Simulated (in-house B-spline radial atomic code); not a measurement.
Spin-orbit splittings of orbital energies (j = l + 1/2 less j = l - 1/2) and ratios of mean radii (lower j over upper j) along the 115-electron series, configuration [Rn] 5f14 6d10 7s2 7p3. Computed with an all-electron radial atomic-structure program (B-spline basis): Dirac-Hartree-Fock, average of the configuration, finite nuclei.

For ions that NIST doesn't list, the configuration is carried over from the isoelectronic series.

```
 ion    Z  splitting of 5d (eV)  radius ratio of 5d  splitting of 7p (eV)  radius ratio of 7p  splitting of 6d (eV)  radius ratio of 6d
  Mc  115                 36.86             0.95732                6.2674             0.69382                5.1219             0.93623
 Lv+  116                 38.92              0.9569                8.4458              0.7455                 5.768             0.93951
Ts2+  117                41.069             0.95647                  10.8             0.76972                6.4625             0.94219
Og3+  118                 43.31             0.95603                13.337             0.78364                7.2033              0.9443
```

Time and hardware: 4 timed runs behind this needed 1.9 to 3.5 s of wall time each, on one thread (processor not recorded).
